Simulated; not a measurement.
The mean radii <r> (bohr) of the occupied orbitals of an atom or ion are listed with their occupations. Method: scalar-relativistic Kohn-Sham, PBE, spin-polarised, spherical densities, finite nucleus; Fermi nuclear charge, rms radius of each element as measured or else 0.836 A^(1/3) + 0.57 fm; computed with a radial shooting solver on a logarithmic mesh with Libxc functionals.

| orbital | occ. | <r> |
|---|---|---|
| 1s down | 1 | 0.01220 |
| 1s up | 1 | 0.01220 |
| 2s up | 1 | 0.05115 |
| 2s down | 1 | 0.05115 |
| 2p up | 3 | 0.04873 |
| 2p down | 3 | 0.04873 |
| 3s up | 1 | 0.1322 |
| 3s down | 1 | 0.1322 |
| 3p up | 3 | 0.1382 |
| 3p down | 3 | 0.1382 |
| 3d up | 5 | 0.1262 |
| 3d down | 5 | 0.1262 |
| 4s up | 1 | 0.2840 |
| 4s down | 1 | 0.2840 |
| 4p up | 3 | 0.3090 |
| 4p down | 3 | 0.3090 |
| 4d up | 5 | 0.3193 |
| 4d down | 5 | 0.3193 |
| 4f up | 7 | 0.3093 |
| 4f down | 7 | 0.3092 |
| 5s up | 1 | 0.5748 |
| 5s down | 1 | 0.5735 |
| 5p up | 3 | 0.6468 |
| 5p down | 3 | 0.6451 |
| 5d up | 5 | 0.7317 |
| 5d down | 5 | 0.7300 |
| 6s up | 1 | 1.115 |
| 6s down | 1 | 1.121 |
| 5f up | 5 | 0.8817 |

Name the element and its charge. Open shells, if any, are filled with parallel spins first.

Answer. Z = 99, einsteinium, charge +14: Es14+ in [Hg] 5f5. The 1s radius gives Z: for a bare nucleus <r> = (2 gamma + 1)/(2Z) with gamma = sqrt(1 - (Z/c)^2), 0.01203 bohr for Z = 99, and screening makes it slightly larger (0.01220 here). The occupations add up to 85, and the charge is Z minus that.

Time and hardware: the run behind this took 0.39 s on one thread (processor not recorded).
